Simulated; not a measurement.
Compare A (`CB(O)C=O`) with its isomer B (`BC(=O)CO`).

Isolated molecules relaxed with PBE0-D4/def2-TZVP; ΔE leaves out vibrations. CBS: MP2 limit from def2 TZ/QZ plus the TZ coupled-cluster correction, frozen cores. DFT in def2-TZVPP. Each species was taken in one conformer, which may not be the lowest. Close contacts that the SMILES don't draw, and that count in the energies: O···B 1.73 Å in `BC(=O)CO`.

(1) Which is lower in electronic energy at CCSD(T)/CBS, and by how much? (An estimate is asked.)

(2) Give E(B) − E(A) in kJ/mol with CCSD(T)/def2-TZVPP, LDA (SPW92), CCSD(T)/def2-SVP, CCSD/def2-TZVPP, BLYP-D4, MP2/def2-TZVPP, ωB97M-V. (Estimate.)

(3) Does the order hold for the free energy at 298.15 K (harmonic terms from PBE0-D4)? (Best estimate.)

Largest T1 diagnostic: 0.015.

Answers

(1) The calculation gave: A, by 249.3 kJ/mol.

(2) The program gave: CCSD(T)/def2-TZVPP 246.6, LDA (SPW92) 223.3, CCSD(T)/def2-SVP 253.9, CCSD/def2-TZVPP 249.4, BLYP-D4 244.1, MP2/def2-TZVPP 250.3, ωB97M-V 243.6. None reverses the order clearly.

(3) Computed: Yes: G(B) − G(A) = +249.8 kJ/mol, for one conformer each.

In def2-TZVPP, CCSD(T) changes the Hartree–Fock value by −13.5 kJ/mol (the triples alone add −2.7 kJ/mol) and MP2 changes it by −9.8 kJ/mol. From BLYP to BHLYP (50 % exact exchange), in def2-TZVPP and without D4, E(B) − E(A) moves by +5.6 kJ/mol.

Wall times of runs on species here (10 atoms): BLYP-D4/def2-TZVPP single point (2 runs), 2.6 to 3.4 s each; CCSD(T)/def2-SVP single point (2 runs), 6.5 to 7.5 s each; PBE0-D4/def2-TZVP relaxation (2 runs), 33 to 45 s each; CCSD(T)/def2-TZVPP single point (2 runs), 2.8 to 3.3 min each. They ran on 2 threads of Arm Neoverse V1 or Arm Neoverse V2. The hosts were shared with other jobs. The program was a development build.
